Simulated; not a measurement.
Calculated with an electronic-structure code (gas phase, PBE0-D4/def2-TZVP geometries, no zero-point term in ΔE). CBS: MP2 limit from def2 TZ/QZ plus the TZ coupled-cluster correction, frozen cores. Functionals use def2-TZVPP. Elements past krypton have def2 core potentials. For In outer-core shells are correlated without core-valence functions, which leaves a few kJ/mol of doubt a bond. One conformer a species, not always the lowest.

`[NH2][In]([OH])[O][SiH3]` + `[SiH3]CBS` → `[NH2][In]([OH])[BH]S` + `[SiH3]CO[SiH3]`  (redistribution)

| level | ΔE (kJ/mol) |
| --- | --- |
| PBE-D4 | 153.4 |
| PBE0 | 158.1 |
| HF/def2-TZVPP | 171.6 |
| MP2/CBS(def2) | 180.4 |

Q: What does CCSD(T)/CBS give? (An estimate is asked.)

A: Computed: +171.4 kJ/mol. The listed levels differ from it by -18.0, -13.3, 0.2, 9.0 kJ/mol.

Largest T1 diagnostic among the species: 0.017.

Leaving LDA and LC-ωPBE aside and taking each functional with its dispersion term where it has one, the values, not all of them listed here, spread over 24.4 kJ/mol, from PBE-D4 to B97M-V. LDA lies −3.4 kJ/mol from PBE without D4. From PBE to PBE0 (25 % exact exchange), in def2-TZVPP and without D4, ΔE moves by +6.7 kJ/mol. At CCSD(T), def2-SVP lies −6.5 kJ/mol from the extrapolated value and def2-TZVPP −3.8 kJ/mol.

CCSD(T)/CBS has its own doubt, a few kJ/mol and more with outer-core shells, so smaller differences from it don't rank the levels.

Wall times of runs on species here (10 to 12 atoms): PBE-D4/def2-TZVPP single point (4 runs), 2.1 to 4.2 s each; PBE0-D4/def2-TZVPP single point (4 runs), 2.5 to 4.9 s each; PBE0-D4/def2-TZVP relaxation (4 runs), 16 s to 1.8 min each; CCSD(T)/def2-TZVPP single point (4 runs), 1.7 to 7.6 min each. They ran on 2 to 4 threads of various AMD EPYC and Arm Neoverse processors. The hosts were shared with other jobs. The program was a development build.
